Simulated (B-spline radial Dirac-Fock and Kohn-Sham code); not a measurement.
## X-ray emission lines of No³⁰⁺

System: No³⁰⁺, [Xe] 4f14 5d4.

Level of theory: Dirac-Fock (average of configuration) total-energy differences with a finite nucleus, the Breit interaction including its frequency dependence, and self-energy and vacuum-polarisation corrections; a radial B-spline solver. A line energy is the difference of two single-hole energies; the list is a selection of electric-dipole transitions between resolved j subshells. Correlation and solid-state effects are left out.

```csv
line,energy (eV),wavelength (Å)
K-N3,147768.8,0.083904
K-N2,147340.7,0.084148
K-M3,143499.2,0.086401
K-M2,141969.1,0.087332
K-L3,127349.2,0.097358
K-L2,120943.2,0.10251
L1-O3,29064.9,0.42658
L1-N3,27800.1,0.44598
L1-N2,27372.1,0.45296
L2-N4,27150.2,0.45666
L2-N1,26189.6,0.47341
L1-M3,23530.6,0.52691
L2-M4,23234.8,0.53361
L1-M2,22000.5,0.56355
L3-O1,21458.4,0.57779
L3-N5,20820.0,0.59550
L3-N4,20744.3,0.59768
L2-M1,20581.4,0.60241
L3-N1,19783.7,0.62670
L3-M5,17115.1,0.72441
```

Values without a named source are computed, but for edge energies of neutral atoms, which are taken from tables.
